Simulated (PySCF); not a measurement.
Caution: the highest occupied level lies above zero, so that electron is not bound at this level and the finite basis holds it in place. Self-interaction error raises the levels of anions, but this triplet anion may also be truly unbound.

# CH4Al, SMILES `[CH3][AlH-]` (charge -1, multiplicity 3)

Level of theory: B3LYP-D3(BJ)/def2-TZVPD in PySCF.

The highest occupied spin orbital is 1.85 eV and the total energy is -282.9428 Ha. The cost is around 30 core-seconds (rough).

```xyz
6

C     -0.6469    -0.0278    -0.0404
Al     1.2950    -0.5433    -0.3726
H     -0.9016    -0.0803     1.0247
H     -1.3266    -0.7023    -0.5713
H     -0.8593     0.9898    -0.3886
H      2.4394     0.3639     0.3482
```
Charge -1, spin multiplicity 3.
